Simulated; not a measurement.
Reactions of C₃H₈BF (`CBC(C)F`).

Isolated molecules relaxed with PBE0-D4/def2-TZVP; ΔE leaves out vibrations. CCSD(T)/CBS adds triple-zeta CCSD(T) − MP2 to the extrapolated MP2 energy (def2 sets, frozen cores). This one scheme is used for every species. Functionals use def2-TZVPP. Each species was taken in one conformer, which may not be the lowest. Close contacts that the SMILES don't draw, and that count in the energies: Al···F 2.07 Å in `CC(F)[BH][AlH2]`.

```tsv
reaction	CCSD(T)/CBS(def2) (kJ/mol)
`CBC(C)F` + `OC[BH][AlH2]` → `CBCO` + `CC(F)[BH][AlH2]`	-26
`CBC(C)F` → `BC(C)(C)F`	?
`CBC(C)F` + `[SiH3]S` → `CBS[SiH3]` + `CCF`	-94
`CBC(C)F` + H₂O → `CBC(O)F` + CH₄	30
```

Problem. Fill in the missing values. (An estimate is asked.)

Solution. The calculation gave: `CBC(C)F` → `BC(C)(C)F`: +42.1 kJ/mol.

Largest T1 diagnostic: 0.013, for `CBS[SiH3]`.

Wall-clock times of runs on species here: PBE0-D4/def2-TZVP vibrational analysis (9 runs), 0.8 s to 3.4 min each. They ran on 2 to 4 threads of various AMD EPYC and Arm Neoverse processors (where recorded). Some shared hosts; development build.
